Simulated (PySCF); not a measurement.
Match the calculated data to a structure.

All candidates are C6H10O.

| technique | computed result |
| --- | --- |
| Dipole | 3.01 D [PBE0/pcSseg-1] |
| Rotational structure | rotational constants A, B, C: 5.049, 1.669, 1.286 GHz [GFN2-xTB] |
| 13C NMR | chemical shifts (computed TMS as zero) by class: 201.2 (1 C), 168.3 (1 C), 127.2 (1 C), 35.5 (1 C), 30.6 (1 C), 21.9 (1 C) ppm [GIAO PBE0/pcSseg-1] |
| NMR, other nuclei | isotropic shieldings of nuclei other than C and H, by class: -304 (1 O) ppm [GIAO PBE0/pcSseg-1] |
| 1H NMR | chemical shifts (computed TMS as zero) by class: 6.26 (1 H), 2.52 (3 H), 2.21 (3 H), 1.97 (3 H) ppm [GIAO PBE0/pcSseg-1] |

Gas-phase values; electronic properties from PySCF, density fitting. Levels stand in brackets. One conformer (not necessarily the lowest) at the GFN2-xTB geometry, without solvent, vibrations or thermal averaging. NMR values are class means; diastereotopic atoms form classes of their own.

Question: Which candidate is it?
A. `OCC1=CCCC1`
B. `COC1C(C)=C1C`
C. `CC(=O)C=C(C)C`

Answer: C. It is `CC(=O)C=C(C)C`. Numbering: `[CH3:1][C:2](=[O:3])[CH:4]=[C:5]([CH3:6])[CH3:7]`. Its formula, C6H10O, gives 2 degrees of unsaturation: 0 rings and 2 π bonds in the structure found. 6 carbons fall into 6 classes; from least to most shielded: ketone carbonyl carbon [C2] (201.2 ppm), fully substituted alkene carbon [C5] (168.3 ppm), alkene CH carbon [C4] (127.2 ppm), methyl carbon next to a carbonyl [C1] (35.5 ppm), allylic carbon [C7] (30.6 ppm), allylic carbon [C6] (21.9 ppm). Hydrogen classes from least to most shielded: 1 H on an alkene CH carbon, C4 (6.26 ppm), 3 H on an allylic carbon, C6 (2.52 ppm, a mean of values up to 3.3 ppm apart in this geometry), 3 H on a methyl carbon next to a carbonyl, C1 (2.21 ppm), 3 H on an allylic carbon, C7 (1.97 ppm). The other shieldings belong to: -304 ppm, ketone oxygen [O3]. By its constants the optimised geometry is an asymmetric top.

The others, at the same levels:
- `OCC1=CCCC1` fails: its computed 13C shifts are 154.1 (1 C), 134.9 (1 C), 66.4 (1 C), 37.2 (1 C), 36.1 (1 C), 26.6 (1 C) ppm, 1H shifts are 5.78 (1 H), 4.44 (2 H), 2.65 (2 H), 2.50 (2 H), 1.93 (2 H), -0.13 (1 H) ppm and rotational constant A is 5.754 GHz (against 5.049 GHz).
- `COC1C(C)=C1C` fails: it has 4 carbon classes against 6; its computed 13C shifts are 128.2 (2 C), 60.3 (1 C), 59.2 (1 C), 12.3 (2 C) ppm, 1H shifts are 3.42 (3 H), 3.38 (1 H), 2.29 (6 H) ppm and rotational constant A is 3.400 GHz (against 5.049 GHz).

Each candidate is one conformer, not necessarily the lowest. The conformers computed, where there is a choice (atom-mapped SMILES and torsion angles):
- `[CH3:1][C:2](=[O:3])[CH:4]=[C:5]([CH3:6])[CH3:7]`: C1–C2–C4–C5 -173°
- `[CH3:1][O:2][CH:3]1[C:4]([CH3:5])=[C:6]1[CH3:7]`: C1–O2–C3–C4 145°

The conformers of `OCC1=CCCC1` aren't listed.

Timing: 5 timed runs behind this (inputs of 17 atoms) took 18 to 44 s of wall time each (median 39 s), on one thread of Arm Neoverse V2 (where recorded). Some hosts were shared with other jobs, which can slow a run.
